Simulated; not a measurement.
Two structures of CH4BBrF2, singlet, reached by relaxing down either side of one saddle point (PBE0-D4/def2-TZVP). Energies are electronic, without zero-point energy. Program: an electronic-structure code. Basis: def2-TZVPP and def2-QZVPP. Cores are frozen in the correlated methods. Filled d shells of the heavier atoms are correlated. The def2 sets are not built for correlating such inner shells, so the correlated values are less sure here. Extrapolation: Hartree–Fock as exp(−7.88 √X), correlation as X^−2.97. First:

B1  (-0.539, 0.410, -0.521)
C2  (0.983, 0.214, -0.758)
F3  (-1.454, -0.178, -1.272)
F4  (-1.009, 1.223, 0.419)
H5  (-1.334, -0.470, 2.425)
Br6  (-0.735, -1.743, 2.221)
H7  (1.205, -0.785, -1.134)
H8  (1.567, 0.404, 0.143)
H9  (1.318, 0.925, -1.522)
(Å)

Second:

```
9
angstrom
B -1.9241 0.1666 0.0070
C 1.5617 -0.0776 -0.1052
F -1.8943 -0.4881 -1.1261
F -1.7273 1.4607 0.0045
H 0.9241 -0.4607 0.6920
Br -2.2721 -0.7501 1.6385
H 2.0839 -0.9090 -0.5769
H 2.2858 0.6169 0.3190
H 0.9621 0.4412 -0.8528
```

Which bonds change from the first to the second?

CH₃BF₂ ([CH3][B]([F])[F]) + HBr → BBrF₂ ([F][B]([F])[Br]) + CH₄; bonds formed: B1–Br6, C2–H5; bonds broken: B1–C2, H5–Br6.

Give the saddle point's structure and its height above each. (Judge from chemistry; the value comes from the calculation.)

The calculation gives: 35.70 kcal/mol above the first and 47.55 kcal/mol above the second (CCSD(T) at an estimated basis limit (MP2 extrapolated from triple and quadruple zeta, plus CCSD(T) − MP2 in triple zeta)).
| atom | x (Å) | y (Å) | z (Å) |
| --- | --- | --- | --- |
| B1 | -0.8093 | 0.2011 | -0.2199 |
| C2 | 0.9044 | 0.0202 | -0.1798 |
| F3 | -1.3546 | -0.5232 | -1.1888 |
| F4 | -1.1755 | 1.4632 | -0.0359 |
| H5 | 0.0205 | -0.4515 | 0.7815 |
| Br6 | -1.3349 | -0.9034 | 1.7684 |
| H7 | 1.3222 | -0.9678 | -0.3671 |
| H8 | 1.4765 | 0.5769 | 0.5613 |
| H9 | 0.9506 | 0.5843 | -1.1198 |

T1 diagnostic: at most 0.011. The end structure is not quite a true minimum (one mode of 61i cm⁻¹).

Labels in which every atom is bracketed show which atoms are joined, not bond orders.

For scale, one of the runs: CCSD(T)/def2-TZVPP, 228 basis functions, launched by `dft run in.yaml --threads 8 --pin off --events-out ev --progress --plain --max-ram 19148MiB`. The run took 120 s on 8 CPU threads of an AMD EPYC 7R43 (shared host), with 4.3 GiB of host memory at its peak.
